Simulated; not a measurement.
Series GeH2X2: PBE-D4/def2-TZVP single points on relaxed structures, gas phase. Binding counts from free atoms in the multiplicity of their measured ground term, without zero-point energy. The structures are stationary points that may keep the symmetry of their start. Remarks come from the PBE and PBE0 runs and from stability tests at other levels; not every state was tested. HOMO above LUMO (over both spins in singlets and doublets, within one spin in higher multiplets; at PBE or PBE0), or a gap under 0.15 eV within one spin, warns that the state may not be the lowest or that an electron is smeared out.

(1) Estimate the order by LUMO (eV), lowest first.
A. GeH2(OiPr)2 (C6H16GeO2) (singlet)
B. Ge(OAc)2H2 (C4H8GeO4) (singlet)

(1) B (-1.18), A (-0.25).

In full:

| species | atoms | state | geometry | HOMO (eV) | LUMO (eV) | gap (eV) | vertical IE (eV) | vertical triplet (eV) | binding per atom (eV) | point group (within 0.1 Å) | remarks |
| --- | --- | --- | --- | --- | --- | --- | --- | --- | --- | --- | --- |
| Ge(OAc)2H2 (C4H8GeO4) | 17 | singlet | r2SCAN-D4/def2-SVP | -6.55 | -1.18 | 5.37 | 9.28 | 5.33 | 4.46 | – | gap within one spin near zero at PBE or PBE0 (+1 doublet), gap within one spin near zero at PBE or PBE0 (triplet) |
| Ge(eta1-allyl)2H2 (C6H12Ge) | 19 | singlet | PBE-D4/def2-SVP | -5.67 | -1.17 | 4.51 | 8.00 | 3.99 | 4.14 | C2 | – |
| GeH2(OiPr)2 (C6H16GeO2) | 25 | singlet | PBE-D4/def2-SVP | -6.14 | -0.25 | 5.89 | 8.79 | 5.86 | 4.05 | – | – |

The gap (eV) runs from 4.51 (Ge(eta1-allyl)2H2) to 5.89 (GeH2(OiPr)2). The vertical IE (eV) runs from 8.00 (Ge(eta1-allyl)2H2) to 9.28 (Ge(OAc)2H2). The vertical triplet (eV) runs from 3.99 (Ge(eta1-allyl)2H2) to 5.86 (GeH2(OiPr)2).

Cost: 16 of the runs behind this (inputs of 17 to 25 atoms) needed 1.4 to 50 s of wall time each (median 7.3 s), on 2 to 4 threads of AMD EPYC 7R13 or Arm Neoverse V2, plus one NVIDIA H100 GPU for 11 of the runs. The hosts and some GPUs were shared, so the times are rough. The program was a development build.
